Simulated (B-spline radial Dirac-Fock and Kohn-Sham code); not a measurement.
How the binding energies of Se³⁺ add up

System: Se³⁺ in the configuration 1s2 2s2 2p6 3s2 3p6 3d10 4s2 4p1, inside a Watson sphere of charge -3 and radius 2.7 Å (a model of the Madelung potential; inside it an electron's potential energy is raised by 16.0 eV); nuclear rms radius 4.14 fm (A = 80).

Calculated with a radial finite-basis atomic code, using Dirac-Fock (average of configuration) total-energy differences with a finite nucleus, the Breit interaction including its frequency dependence, and self-energy and vacuum-polarisation corrections. The model has no electron correlation. Energies are counted from the vacuum level.

All terms are in eV, carry their sign (relaxation lowers the binding energy) and add up to the binding energy; ⟨r⟩ is the mean radius of the orbital in the initial state.

```
  subshell  −ε (Koopmans)  relaxation   Gaunt  retardation    QED  binding energy  ⟨r⟩ (bohr)
    K (1s)        12766.1      -49.45  -19.68         1.33  -8.92         12689.4       0.044
   L1 (2s)         1717.9      -23.85   -1.43         0.05  -0.97          1691.7       0.195
L2 (2p1/2)         1536.7      -26.19   -2.69         0.29   0.11          1508.2       0.169
L3 (2p3/2)         1494.5      -25.75   -1.89         0.32   0.02          1467.2       0.172
   M1 (3s)          271.3       -5.77   -0.15         0.00  -0.15           265.3       0.571
M2 (3p1/2)          207.5       -5.81   -0.31         0.03   0.02           201.4       0.581
M3 (3p3/2)          201.2       -5.62   -0.19         0.04   0.01           195.5       0.591
M4 (3d3/2)          91.59       -5.65   -0.02         0.00   0.02           85.93       0.619
M5 (3d5/2)          90.62       -5.57    0.02         0.00   0.01           85.08       0.623
   N1 (4s)          37.94       -0.36   -0.02         0.00  -0.02           37.55       1.670
 N2,3 (4p)          26.03       -0.21   -0.02         0.00   0.00           25.81       1.911
```

For the deepest level, K (1s), the Breit terms make up -0.145 % of the binding energy, QED -0.070 % and orbital relaxation -0.390 %.
